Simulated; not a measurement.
A nudged elastic band was laid between two geometries of CH$_{7}$BClN (11 atoms, charge 0, multiplicity 1).

Computed with RKS PBE-D4/6-31G* in the program.

| Property | Result |
| --- | --- |
| movable images | 7 |
| climbing image | yes |
| spring | 5.0 eV/Å² |
| optimiser | quadratic models (default) |
| start path | straight line |
| force threshold | 0.05 eV/Å |
| iteration limit | 60 |
| end points | relaxed |

Image 0:

```xyz
11
Properties=species:S:1:pos:R:3
B 0.087 -0.289 0.108
H 0.403 0.576 0.900
H 1.000 -0.799 -0.510
Cl -1.315 0.255 -1.015
N -0.585 -1.488 0.992
H -0.937 -2.203 0.339
C 0.339 -2.095 1.987
H 1.205 -2.502 1.445
H 0.687 -1.299 2.660
H -0.158 -2.891 2.563
H -1.420 -1.105 1.459
```

Image 8:

```xyz
11
Properties=species:S:1:pos:R:3
B 0.145 -0.513 -0.337
H -1.915 -0.240 3.079
H 1.179 0.091 -0.238
Cl -1.066 0.021 -1.538
N -0.132 -1.619 0.469
H -1.020 -2.111 0.353
C 0.750 -2.182 1.485
H 1.015 -3.229 1.250
H 1.676 -1.589 1.523
H 0.278 -2.156 2.484
H -1.605 -0.313 2.398
```

Q: Which bonds break or form, and what moves?

A: Bonds broken: B1–H2, N5–H11. Bonds formed: H2–H11. CH7BClN becomes CH5BClN + H2.

Q: Give the energies along the band, and the barrier.

A: It converged. The highest image is number 3 of 0 to 8, 1.85 eV above the first end and 1.71 eV above the last; the last end lies 0.14 eV above the first. The profile has 2 maxima (images 1, 3) with wells between them (image 2): this band takes more than one step, which may be the mechanism or a detour left from its start path. Neighbouring images differ by up to 1.8 eV, so the band resolves the path poorly. Another band between the same ends (7 images) ends at a top of the same energy, where a vibrational analysis finds 1 clearly imaginary mode. The orbitals stay closed-shell, which can raise the energy where a bond breaks towards radicals; this wasn't checked here.

```csv
image,path coordinate (Å),energy (eV),B1–H2 (Å),N5–H11 (Å),H2–H11 (Å)
0,0.00,0.00,1.21,1.03,2.54
1,2.04,0.10,1.21,1.03,2.34
2,4.09,0.02,1.21,1.03,2.55
3,6.13,1.85,1.41,1.45,0.98
4,6.99,0.71,2.19,2.16,0.76
5,7.85,0.23,2.84,2.74,0.75
6,8.72,0.16,3.47,3.00,0.75
7,9.58,0.14,3.75,2.88,0.75
8,10.44,0.14,4.00,2.76,0.75
```

Q: What is the geometry of the highest image?

A: 
```xyz
11
Properties=species:S:1:pos:R:3:forces:R:3
B -0.167 -0.337 0.249 0.00 0.00 0.00
H -0.905 0.665 0.904 0.00 0.00 0.00
H 0.960 0.066 0.381 0.00 0.00 0.00
Cl -0.850 -0.374 -1.444 0.00 0.00 0.00
N -0.511 -1.521 1.181 0.00 0.00 0.00
H -1.342 -2.041 0.887 0.00 0.00 0.00
C 0.549 -2.372 1.721 0.00 0.00 0.00
H 1.010 -3.012 0.943 0.00 0.00 0.00
H 1.338 -1.736 2.150 0.00 0.00 0.00
H 0.156 -3.019 2.523 0.00 0.00 0.00
H -0.931 -0.161 1.433 0.00 0.00 0.00
```

The band took 26 iterations and roughly 8 core-minutes.

The run took 8.2 min on 1 thread of Arm Neoverse V1, on a shared host, peak memory 0.13 GiB.
